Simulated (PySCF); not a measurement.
**Removal energies of At(49+) from EOM-IP-GCCSD**

Reference: closed-shell At(49+), [Kr]; one electron is removed. Calculated with PySCF 2.14, two-component X2C-1e with screened spin-orbit coupling, an even-tempered Gaussian basis (18 s from 3 bohr⁻², ratio 2.6; 16 p from 3.9 bohr⁻², ratio 2.6; 11 d from 3.9 bohr⁻², ratio 2.6; 5 f from 4.1 bohr⁻², ratio 2.8); frozen [Ar] 3d10; the 114 highest virtual spinors dropped; of the others 74 kept and the rest restored at second order. No Breit or QED terms. Binding energies in eV.

```csv
level,Koopmans,second order,EOM-CCSD
4p1/2,3040.2,3040.2,3040.2
4p3/2,2840.3,2841.3,2841.5
```

For comparison, the ionisation energy of At(49+) is 2841 ± 4 eV (theoretical estimate listed by NIST; NIST Atomic Spectra Database, ionization energies).

Time and hardware: the PySCF run behind this took 2.9 s (wall time) on one thread of Arm Neoverse V1. The host was shared, so the time is rough. Work shared with other runs, such as the integrals, isn't counted.
